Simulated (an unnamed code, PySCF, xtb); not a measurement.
Energy difference R1 + R2 → P1, each structure at its B3LYP-D3(BJ)/def2-TZVP stationary point, reached from a drawn start (curvature not checked).
R1, H2O (SMILES O) (charge 0, multiplicity 1, Z-matrix in Å and degrees):
```
O
H 1 0.9627
H 1 0.9627 2 105.24
```
R2, H3NO3S (SMILES [NH3+]S(=O)(=O)[O-]) (charge 0, multiplicity 1):
```xyz
8

S      0.000     0.000    -1.083
O      1.404     0.231    -1.256
O     -0.902     1.100    -1.256
O     -0.501    -1.331    -1.256
N      0.000     0.000     0.969
H      0.337     0.901     1.294
H      0.611    -0.743     1.294
H     -0.949    -0.158     1.294
```
P1, H5NO4S (SMILES O.[NH3+]S(=O)(=O)[O-]) (charge 0, multiplicity 1):
```json
[
 {"atom": "S", "x (Å)": "0.7724", "y (Å)": "-0.2295", "z (Å)": "-1.1640"},
 {"atom": "O", "x (Å)": "2.1844", "y (Å)": "-0.1719", "z (Å)": "-1.3941"},
 {"atom": "O", "x (Å)": "0.0164", "y (Å)": "0.9865", "z (Å)": "-1.3567"},
 {"atom": "O", "x (Å)": "0.0844", "y (Å)": "-1.4690", "z (Å)": "-1.3813"},
 {"atom": "N", "x (Å)": "0.7651", "y (Å)": "-0.2439", "z (Å)": "0.7924"},
 {"atom": "H", "x (Å)": "1.3815", "y (Å)": "0.4883", "z (Å)": "1.1334"},
 {"atom": "H", "x (Å)": "1.0863", "y (Å)": "-1.1521", "z (Å)": "1.1135"},
 {"atom": "H", "x (Å)": "-0.2147", "y (Å)": "-0.0583", "z (Å)": "1.0707"},
 {"atom": "O", "x (Å)": "-1.8550", "y (Å)": "0.6934", "z (Å)": "0.7354"},
 {"atom": "H", "x (Å)": "-1.5631", "y (Å)": "0.9774", "z (Å)": "-0.1494"},
 {"atom": "H", "x (Å)": "-2.6575", "y (Å)": "0.1791", "z (Å)": "0.6000"}
]
```

P less R. No zero-point or thermal terms. One arrangement of each flexible species, with no search for the lowest. No counterpoise correction.

Correlated levels freeze the cores.

Programs: unnamed code; PySCF for the D3/D4 terms; xtb for the GFN methods. All values are computed, each at the level named.

```json
[
 {"level": "GFN2-xTB", "reaction energy (kcal/mol)": "-14.75"},
 {"level": "PBE/def2-TZVPPD", "reaction energy (kcal/mol)": "-11.32"},
 {"level": "PBE-D3(BJ)/def2-TZVPPD", "reaction energy (kcal/mol)": "-12.80"},
 {"level": "r2SCAN-D3(BJ)/def2-TZVPPD", "reaction energy (kcal/mol)": "-13.15"},
 {"level": "B2PLYP/def2-TZVPPD", "reaction energy (kcal/mol)": "-11.39"},
 {"level": "MP2/aug-cc-pV(D+d)Z", "reaction energy (kcal/mol)": "-12.76"},
 {"level": "SCS-MP2/aug-cc-pV(Q+d)Z", "reaction energy (kcal/mol)": "___"},
 {"level": "CCSD/aug-cc-pV(D+d)Z", "reaction energy (kcal/mol)": "___"},
 {"level": "CCSD(T)/aug-cc-pV(D+d)Z", "reaction energy (kcal/mol)": "___"}
]
```

### Question
Fill in the missing entries.

### Answer

- SCS-MP2/aug-cc-pV(Q+d)Z, reaction energy (kcal/mol): -11.84
- CCSD/aug-cc-pV(D+d)Z, reaction energy (kcal/mol): -12.55
- CCSD(T)/aug-cc-pV(D+d)Z, reaction energy (kcal/mol): -13.04
